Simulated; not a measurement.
`C[Si](C)(N)Cl` → `CC` + `N[Si]Cl` at 298.15 K and 1 bar (silylene formation by 1,1-elimination).

Isolated molecules relaxed with PBE0-D4/def2-TZVP; ΔE leaves out vibrations. CCSD(T)/CBS is the MP2 limit (def2-TZVPP, def2-QZVPP) plus CCSD(T) − MP2 in def2-TZVPP, frozen cores. This one scheme is used for every species. Each species was taken in one conformer, which may not be the lowest.

```
        species  CCSD(T)/CBS energy (Eh)  H − E (kJ/mol)  S (J/(mol·K))
`C[Si](C)(N)Cl`               -884.60739           292.8          367.1
           `CC`                -79.71954           207.7          227.7
      `N[Si]Cl`               -804.81589            86.5          282.1
```

H − E and S are ideal-gas, rigid-rotor, harmonic terms from PBE0-D4/def2-TZVP, for one conformer and one mirror image of each species. 1 Eh = 2625.50 kJ/mol, R = 8.31446 J/(mol·K).

Question: By hand: ΔE, ΔH, ΔS and ΔG.

Answer: ΔE = (-79.71954) + (-804.81589) − (-884.60739) = 0.07196 Eh = 188.9 kJ/mol. Δ(H − E) = 207.7 + 86.5 − 292.8 = 1.4, so ΔH = 190.3 kJ/mol. ΔS = 227.7 + 282.1 − 367.1 = 142.7 J/(mol·K). ΔG = 190.3 − 298.15 × (142.7)/1000 = 147.8 kJ/mol.

Question: By hand: the equilibrium constant, and the temperature at which ΔG would vanish if ΔH and ΔS stayed fixed.

Answer: log₁₀ K = −ΔG/(RT ln 10) = -25.9. ΔG = 0 at ΔH/ΔS = 1334 K.

The number of gas molecules changes by +1, which sets the sign of ΔS. A doubt of 5 kJ/mol in ΔE shifts log₁₀ K by 0.9 here. Other conformers and mirror images would add mixing entropy, several J/(mol·K) or more a flexible species. These are equilibria of isolated gas molecules and say nothing of rates. Largest T1 diagnostic: 0.013 (customary marks: 0.02 for closed shells, 0.045 for open ones).

Wall-clock times of runs on species here (5 to 13 atoms): PBE0-D4/def2-TZVPP single point (3 runs), 0.65 to 4.5 s each on 2 to 4 threads; PBE0-D4/def2-TZVP relaxation (3 runs), 2.7 to 30 s each on 2 to 4 threads; PBE0-D4/def2-TZVP vibrational analysis (3 runs), 20 s to 4.1 min each on 2 to 4 threads; CCSD(T)/def2-QZVPP single point (2 runs), 4.8 to 6.5 min each on 2 threads. The processor was Arm Neoverse V1 (where recorded). Some hosts were shared, and the program was a development build.
